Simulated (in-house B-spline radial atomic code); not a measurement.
Whole-atom quantities along the 52-electron series, configuration 1s2 2s2 2p6 3s2 3p6 3d10 4s2 4p6 4d10 4f5/2(6). Breit and QED terms are first order and not part of the total energy; the density at the nucleus is averaged over the nuclear charge. Computed with a radial B-spline atomic code at the basis-set limit: Dirac-Hartree-Fock, jj configuration that fills j = l - 1/2 first, finite nuclei.

For ions that NIST doesn't list, the configuration is carried over from the isoelectronic series.

```csv
ion,Z,E/Z² (Eh),Σ<r²> (bohr²),n(0)/Z³ (bohr⁻³),Lamb diamagnetic shielding (ppm),repulsion over attraction,Breit energy (eV),self-energy (eV),vacuum polarisation (eV)
Pu42+,94,-3.238,3.0944,7.6062,13389.1,0.094273,1063.17,1010.63,-246.17
Am43+,95,-3.2545,2.9955,7.9948,13631.3,0.093063,1104.59,1059.07,-262.19
Cm44+,96,-3.2712,2.9011,8.4981,13879.3,0.091855,1147.38,1109.75,-279.58
Bk45+,97,-3.2879,2.811,8.9551,14131.4,0.090662,1191.46,1162.69,-297.87
Cf46+,98,-3.3047,2.7248,9.4129,14388.5,0.08948,1236.91,1217.99,-317.3
Es47+,99,-3.3217,2.6423,9.9236,14651.2,0.088305,1283.81,1275.79,-338.12
Fm48+,100,-3.3389,2.5633,10.435,14919.3,0.08714,1332.17,1336.24,-360.22
Md49+,101,-3.3562,2.4876,11.014,15193.8,0.08598,1382.09,1399.52,-383.98
No50+,102,-3.3737,2.415,11.634,15474.8,0.084827,1433.61,1465.83,-409.39
Lr51+,103,-3.3914,2.3454,12.233,15761.6,0.083684,1486.72,1535.32,-436.3
Rf52+,104,-3.4093,2.2786,12.937,16056.4,0.082543,1541.6,1608.33,-465.37
```

(1) With what power of Z does the column «self-energy (eV)» change over this range?

Results:

(1) A fit of the logarithm of its size against log Z from Z = 94 to 104 has slope 4.59. One-loop self-energy scales as Z⁴F(Zα), where F varies slowly.

Timing: 11 timed runs behind this needed 0.41 to 0.74 s of wall time each (median 0.66 s), on one thread (processor not recorded).
